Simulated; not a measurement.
**Molecular dynamics of FGe2H5**

Input file:

```yaml
crystal:
  periodic: [false, false, false]
  atoms:
    - { symbol: Ge, position_ang: [0.075592, 0.035485, 0.065306] }
    - { symbol: H, position_ang: [-0.892582, -0.125319, 1.38177] }
    - { symbol: H, position_ang: [1.473356, -0.500538, 0.718539] }
    - { symbol: Ge, position_ang: [-1.163251, 1.996721, -0.82096] }
    - { symbol: H, position_ang: [-2.46493, 1.226847, -0.504339] }
    - { symbol: H, position_ang: [-0.830023, 3.129618, 0.171939] }
    - { symbol: H, position_ang: [-1.096519, 2.268673, -2.20157] }
    - { symbol: F, position_ang: [-0.554319, -1.315887, -0.976879] }
basis:
  gaussian: { orbitals: def2-SVP }
hamiltonian:
  xc: blyp
  dispersion: d4
md:
  timestep: 1.0
  n_steps: 166
  ensemble: nvt_langevin
  temperature: 300.0
  initial_velocities: maxwell_boltzmann
  seed: 780574
  friction: 0.02
  temperature_schedule:
    - { n_steps: 41, end_temperature: 300.0 }
    - { n_steps: 125, end_temperature: 600.0 }
```

Launched with:

```bash
$ dft run input.yaml --threads 4 --pin off --max-ram 5120MiB --backend cpu --events-out ev --progress --plain --runs-dir out
```

It goes on from the last frame of an earlier run, with new velocities.

Output, in part (step lines, the closing report, with atoms numbered from 0):

```
md step     0: t =     0.00 fs  T =   262.5 K (target 300.0 K)  F+E_penalty+E_count = -115820.96557480 eV  E_kin = 0.271446 eV  (25 SCF iters)
[... lines left out ...]
Total energy: -115821.44616647 eV, -4256.3596400219 hartree
Atom 0 at     0.300835     0.436697     0.377689 Å, force     0.020819    -0.101217     0.497261 eV/Å
Atom 1 at    -0.089529     0.542693     1.965579 Å, force     0.130633    -0.574012    -0.855710 eV/Å
Atom 2 at     1.868108     0.491670     0.318308 Å, force    -0.203553     0.085311    -0.141108 eV/Å
Atom 3 at    -1.149413     2.115961    -0.643346 Å, force     0.876589     0.403132     0.160849 eV/Å
Atom 4 at    -2.317124     2.315831     0.308050 Å, force    -0.465859     0.096208     0.214409 eV/Å
Atom 5 at    -0.395164     3.442840    -0.890297 Å, force     0.141062     0.264557     0.358653 eV/Å
Atom 6 at    -1.528353     1.818394    -2.054218 Å, force    -0.541638    -0.566043    -0.912287 eV/Å
Atom 7 at    -0.110764    -1.083772    -0.501841 Å, force     0.041947     0.392064     0.677933 eV/Å
Dipole moment:     0.021005     0.337148     0.136624 e Å
```

The steps, from the saved trajectory:

```tsv
time (fs)	T (K)	potential energy less start (eV)
0	262	0.000
5	325	-0.187
10	307	-0.159
15	299	-0.309
20	402	-0.467
25	579	-0.570
30	654	-0.670
35	513	-0.540
40	287	-0.376
45	481	-0.565
50	396	-0.532
55	291	-0.527
60	360	-0.569
65	420	-0.586
70	366	-0.694
75	485	-0.655
80	357	-0.569
85	412	-0.553
90	439	-0.477
95	411	-0.546
100	417	-0.617
105	301	-0.517
110	390	-0.542
115	316	-0.426
120	361	-0.447
125	492	-0.560
130	372	-0.451
135	443	-0.583
140	439	-0.543
145	408	-0.497
150	496	-0.595
155	638	-0.610
160	620	-0.485
165	552	-0.511
```

All steps were run. The schedule's set-point averaged 500 K over the second half and the system 442 K. A run of 0.17 ps of so small a system gives no equilibrium averages.

The same pairs are bonded in the first frame and the last. Pairs count as bonded within 1.25 times the sum of covalent radii (0.12 Å more for H–H).

Last frame:

```xyz
8
Properties=species:S:1:pos:R:3
Ge 0.301 0.437 0.378
H -0.089 0.543 1.966
H 1.868 0.492 0.318
Ge -1.149 2.116 -0.643
H -2.317 2.316 0.308
H -0.395 3.443 -0.890
H -1.528 1.818 -2.054
F -0.111 -1.084 -0.502
```

Run time: 2 min on 4 threads of Arm Neoverse V2, with other jobs on the host, peak memory 0.16 GiB.
